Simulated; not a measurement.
Cl2Mg, singlet, at a GFN2-xTB geometry (such geometries of metal compounds can be far from the true shape).

The input:
Input:
```yaml
crystal:
  periodic: [false, false, false]
  atoms:
    - {symbol: Mg, position_ang: [0.19399681, 0.27820801, 0.27282162]}
    - {symbol: Cl, position_ang: [1.38743119, 0.24793396, -1.48450411]}
    - {symbol: Cl, position_ang: [-1.52437011, -0.44431609, 1.29192414]}
basis:
  gaussian:
    orbitals: def2-SV_P_.json
hamiltonian:
  xc: b3lyp
```
The basis file holds def2-SV(P) in the JSON format of the Basis Set Exchange.

Problem. Estimate the number of basis functions that B3LYP/def2-SV(P) returns for this input.

Solution. 54

Problem. Estimate the total energy that B3LYP/def2-SV(P) returns for this input.

Solution. -30485.2586 eV
